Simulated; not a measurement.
Cartesian coordinates in Å:
```
C -0.716 -0.785 1.437
Al -0.376 0.385 -0.087
C 1.048 0.833 -1.252
Zn -0.619 0.123 -2.530
H -1.582 -0.464 2.020
H 0.155 -0.806 2.101
H -0.908 -1.806 1.092
H 0.896 1.765 -1.818
H 2.102 0.754 -0.962
```

Total charge 0; spin multiplicity 1.

Q: List the ωB97M-V/def2-TZVPP orbital energies in eV (the Gaussian-basis code of the program). (An estimate is asked.)

A: the program gave: Occupied: -9464.75, -1531.97, -1155.90, -1016.34, -1016.33, -1016.29, -280.92, -280.56, -135.75, -116.57, -91.13, -91.10, -90.98, -76.19, -76.14, -75.98, -21.93, -20.66, -16.55, -16.45, -16.37, -16.30, -16.27, -13.78, -13.72, -13.58, -12.96, -10.85, -8.96, -7.02. Lowest empty: -0.53, 0.40, 1.00, 2.10, 2.33, 2.73, 3.60, 3.89.

Wall time of a run on this molecule: wB97M-V/def2-TZVPP single point, 13 s. It ran on 4 threads of Arm Neoverse V1. Shared host; development build.
